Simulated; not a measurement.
`C=[C](F)[SbH][CH3]`, charge 0, multiplicity 1.

Q: Give a relaxed structure at PBE0-D4/def2-TZVP (the Gaussian-basis code of the program). (An estimate is asked.)

A: The calculation gave: 
Cartesian coordinates in Å:
```
C 0.0921 -2.2012 0.8119
C 0.4054 -0.9551 0.4975
F 1.6092 -0.6961 -0.0519
Sb -0.8842 0.7439 0.7752
C -0.4195 1.6181 -1.1391
H 0.7841 -3.0198 0.6452
H -0.8737 -2.4179 1.2480
H 0.3337 1.6296 1.5907
H -0.9847 1.0988 -1.9126
H 0.6472 1.5311 -1.3370
H -0.7096 2.6687 -1.1279
```
This is one stationary point; other conformers may exist.

Wall times of runs on this molecule (11 atoms): PBE0-D4/def2-TZVP relaxation, 37 s; PBE0-D4/def2-TZVP vibrational analysis, 2.5 min. They ran on 4 threads (processor not recorded). The program was a development build.
